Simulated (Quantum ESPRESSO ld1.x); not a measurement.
The numbers below are computed, except where a source is named.
Question: The aim is neutral einsteinium in [Rn] 5f11 7s2. What will ld1.x (Quantum ESPRESSO 7.5) do with this input?

```
 &input
    zed=99.0,
    iswitch=1,
    rel=1,
    lsd=1,
    dft='PZ',
    config='[Rn] 5f11 7s2 7s4',
    prefix='ld1',
    max_out_wfc=37,
    file_charge='ld1.rho',
 /
```

Answer: Refused. The program stops in el_config with "wrong occupancy:4": an s shell holds at most 2 electrons.

Output (excerpt):

```
     Program LD1 v.7.5 starts

 %%%%%%%%%%%%%%%%%%%%%%%%%%%%%%%%%%%%%%%%%%%%%%%%%%%%%%%%%%%%%%%%%%%%%%%%%%%%%%
     Error in routine el_config (18):
     wrong occupancy:4
 %%%%%%%%%%%%%%%%%%%%%%%%%%%%%%%%%%%%%%%%%%%%%%%%%%%%%%%%%%%%%%%%%%%%%%%%%%%%%%

     stopping ...
```

Run on one thread of a shared host, so times are rough (Intel(R) Xeon(R) Processor @ 2.60GHz): 0.47 s of CPU time, 0.5 s wall.
